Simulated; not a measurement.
All-electron atom: neutral cobalt in [Ar] 3d7 4s2 (the NIST ground configuration). All-electron calculation, scalar-relativistic Kohn-Sham, RPBE, spin-unpolarised, spherical densities, finite nucleus; Fermi nuclear charge, rms radius 3.7875 fm. Program: a radial shooting solver on a logarithmic mesh with Libxc functionals.

Radial electron density D(r) = 4 pi r^2 rho(r):

```
   r/bohr * D(r) (the largest magnitude, 36.6, reaches the edge; | marks zero)
 0.002488 | *
 0.002873 | *
 0.003318 |  *
 0.003832 |  *
 0.004425 |   *
 0.005111 |    *
 0.005902 |      *
 0.006817 |        *
 0.007872 |          *
 0.009092 |             *
   0.0105 |                *
  0.01213 |                   *
    0.014 |                       *
  0.01617 |                            *
  0.01868 |                                *
  0.02157 |                                     *
  0.02491 |                                         *
  0.02877 |                                             *
  0.03323 |                                               *
  0.03837 |                                                *
  0.04432 |                                                *
  0.05118 |                                              *
  0.05911 |                                           *
  0.06826 |                                        *
  0.07884 |                                      *
  0.09105 |                                      *
   0.1051 |                                        *
   0.1214 |                                            *
   0.1402 |                                                 *
    0.162 |                                                     *
    0.187 |                                                      *
    0.216 |                                                  *
   0.2495 |                                           *
   0.2881 |                                  *
   0.3327 |                          *
   0.3843 |                     *
   0.4438 |                     *
   0.5125 |                       *
   0.5919 |                          *
   0.6836 |                           *
   0.7895 |                        *
   0.9118 |                    *
    1.053 |              *
    1.216 |         *
    1.404 |      *
    1.622 |    *
    1.873 |  *
    2.163 | *
    2.498 | *
    2.885 |*
    3.332 |*
    3.848 |*
    4.444 *
    5.133 *
    5.928 *
    6.846 *
    7.906 *
     9.13 *
    10.54 *
```

D(r) has 3 maxima, at r = 0.0390, 0.178, 0.657 bohr, and minima at 0.0854, 0.416 bohr, inside which lie 2.12, 10.69 electrons.

The calculation behind this needed 0.13 s of wall time on one thread (processor not recorded).
